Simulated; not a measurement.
The same substitution along the group B, Ga, In.

Calculated with an electronic-structure code (gas phase, PBE0-D4/def2-TZVP geometries, no zero-point term in ΔE). CCSD(T)/CBS adds triple-zeta CCSD(T) − MP2 to the extrapolated MP2 energy (def2 sets, frozen cores). This one scheme is used for every species. Functionals use def2-TZVPP. Elements past krypton have def2 core potentials. For Ga, In outer-core shells are correlated without core-valence functions, which leaves a few kJ/mol of doubt a bond. Scalar relativity is left out up to krypton. Each species was taken in one conformer, which may not be the lowest.

```tsv
reaction	MP2/CBS(def2) (kcal/mol)	PBE0-D4 (kcal/mol)	HF/CBS(def2) (kcal/mol)	CCSD(T)/CBS(def2) (kcal/mol)
`COB(S)OC` + ethylmethylamine → `CCN(C)C` + `COB(O)S`	-9.6	-7.8	-4.1	-8.2
`C[O][Ga]([SH])[O]C` + ethylmethylamine → `CCN(C)C` + `C[O][Ga]([OH])[SH]`	-11.8	-9.5	-5.9	-10.3
`C[O][In]([SH])[O]C` + ethylmethylamine → `CCN(C)C` + `C[O][In]([OH])[SH]`	-12.2	-9.9	-6.6	-10.7
```

Largest T1 diagnostic: 0.016, for `C[O][In]([OH])[SH]`.

Wall times of runs on species here: PBE0-D4/def2-TZVP vibrational analysis (3 runs), 2 to 3.3 min each. They ran on 2 to 4 threads of AMD EPYC 7R13 (where recorded), plus one NVIDIA H100 GPU for 2 of the runs. Some shared hosts and GPUs; development build.
